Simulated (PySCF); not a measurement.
In(H)2(F)(AsH3) (AsFH5In), SMILES [AsH3].[F][InH2] (of its parts, which are bonded in the computed structure), neutral, multiplicity 1.

Geometry optimised at B3LYP-D3(BJ)/def2-SVP. The structure was generated by enumeration; whether it is a known compound was not checked. The def2 effective core potentials stand for the cores of In; spin–orbit coupling is left out.

Method: TDA-B3LYP/def2-SVPD (PySCF).

Vertical excitations. Isolated molecule, no solvent. State labels are in the subgroup Cs.

Computed excitation energies, oscillator strengths and character:
```
state  symmetry  energy (eV)  λ (nm)      f                                                                 main pairs
-----  --------  -----------  ------  -----  -------------------------------------------------------------------------
S1           A"         5.87     211  0.000                                                             HOMO→LUMO 98 %
S2           A'         6.18     200  0.151                                                           HOMO−1→LUMO 85 %
S3           A"         6.62     187  0.043                                         HOMO→LUMO+1 78 %, HOMO→LUMO+4 16 %
S4           A'         6.74     184  0.324                                                         HOMO−1→LUMO+1 76 %
S5           A"         7.02     177  0.005                                                         HOMO−1→LUMO+2 85 %
S6           A'         7.05     176  0.049                     HOMO→LUMO+2 67 %, HOMO−2→LUMO 15 %, HOMO−1→LUMO+3 13 %
S7           A'         7.08     175  0.001                                       HOMO−1→LUMO+3 54 %, HOMO−2→LUMO 36 %
S8           A'         7.14     174  0.066  HOMO−2→LUMO 40 %, HOMO→LUMO+2 22 %, HOMO−1→LUMO+3 21 %, HOMO−1→LUMO+4 8 %
S9           A"         7.14     174  0.055                                                           HOMO→LUMO+3 93 %
S10          A"         7.19     172  0.003                                                           HOMO−3→LUMO 95 %
T1           A"         5.54     224      0                                                             HOMO→LUMO 96 %
T2           A"         5.59     222      0                                         HOMO→LUMO+1 75 %, HOMO→LUMO+4 18 %
T3           A'         5.64     220      0                                                           HOMO−1→LUMO 90 %
T4           A'         5.96     208      0                                                         HOMO−1→LUMO+1 77 %
```
Triplets are in the Tamm–Dancoff approximation.
